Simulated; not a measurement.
`F[SiH2][CH2][GeH3]` + `F[Si](F)(F)[Si](F)(F)F` → `F[SiH](F)[CH2][GeH3]` + `F[SiH](F)[Si](F)(F)F`  (redistribution)

Program: an electronic-structure code. Geometries: PBE0-D4/def2-TZVP. ΔE: electronic, gas phase. CBS: MP2 limit from def2 TZ/QZ plus the TZ coupled-cluster correction, frozen cores. DFT in def2-TZVPP. B3LYP here is the variant with VWN-RPA as its local correlation; programs differ in this. For Ge outer-core shells are correlated without core-valence functions, which leaves a few kJ/mol of doubt a bond. Scalar relativity is left out up to krypton. One conformer a species, not always the lowest.

`F[SiH2][CH2][GeH3]`:

```xyz
11

F    -0.006   -0.332    2.935
Si    0.600   -0.081    1.471
C    -0.746   -0.133    0.205
Ge   -0.117    0.169   -1.630
H     1.260    1.248    1.490
H     1.604   -1.145    1.222
H    -1.497    0.631    0.431
H    -1.244   -1.106    0.232
H    -1.310    0.115   -2.597
H     0.901   -0.915   -2.023
H     0.556    1.548   -1.736
```

`F[Si](F)(F)[Si](F)(F)F`:

Z-matrix (Å, degrees):
```
Si
F 1 1.574
F 1 1.574 2 108.3
F 1 1.574 2 108.3 3 -117.3
Si 1 2.331 2 110.6 3 121.4
F 5 1.574 1 110.6 2 59.5
F 5 1.574 1 110.6 2 179.5
F 5 1.574 1 110.6 2 -60.5
```

`F[SiH](F)[CH2][GeH3]`:

Z-matrix (Å, degrees):
```
Si
F 1 1.591
C 1 1.835 2 109.7
F 1 1.591 2 106.5 3 119.8
H 1 1.477 2 107.9 3 -124.8
Ge 3 1.967 1 114.6 2 -56.5
H 3 1.094 1 109.7 2 65.4
H 3 1.095 1 108.7 2 -177.4
H 6 1.537 3 109.1 1 -169.6
H 6 1.538 3 109.7 1 -50.1
H 6 1.535 3 109.8 1 70.2
```

`F[SiH](F)[Si](F)(F)F`:

Cartesian coordinates in Å:
```
F -1.073 -1.561 -1.208
Si 0.156 -0.575 -1.025
F 1.474 -1.447 -0.884
Si -0.152 0.607 0.978
F 1.061 1.583 1.242
F -1.462 1.484 0.912
F -0.276 -0.357 2.219
H 0.273 0.265 -2.234
```

Problem. Is it downhill or uphill in electronic energy at CCSD(T)/CBS, and by how much? (Estimate.)

Solution. The calculation gave: Nearly level: ΔE = 0.00 eV.

Problem. What do these levels give: PBE-D4, r2SCAN-D4, B3LYP-D4, ωB97M-V, PBE, CCSD(T)/def2-TZVPP? (An estimate is asked.)

Solution. The program gave: PBE-D4 -0.01, r2SCAN-D4 0.00, B3LYP-D4 -0.01, ωB97M-V -0.01, PBE -0.01, CCSD(T)/def2-TZVPP 0.01 eV.

Largest T1 diagnostic among the species: 0.013.

Wall times of runs on species here (8 to 11 atoms): PBE-D4/def2-TZVPP single point (4 runs), 1.1 to 5.5 s each on 2 to 4 threads; B3LYP-D4/def2-TZVPP single point (4 runs), 2 to 11 s each on 2 to 4 threads; PBE0-D4/def2-TZVP relaxation (4 runs), 7.5 to 24 s each on 2 to 4 threads, plus one NVIDIA H100 GPU for 2 of the runs; PBE0-D4/def2-TZVP vibrational analysis (3 runs), 55 s to 2.2 min each on 2 to 4 threads, plus one NVIDIA H100 GPU for one of the runs. They ran on AMD EPYC 7R13 or AMD EPYC 9R45 (where recorded). Some hosts and some GPUs were shared with other jobs. The program was a development build.
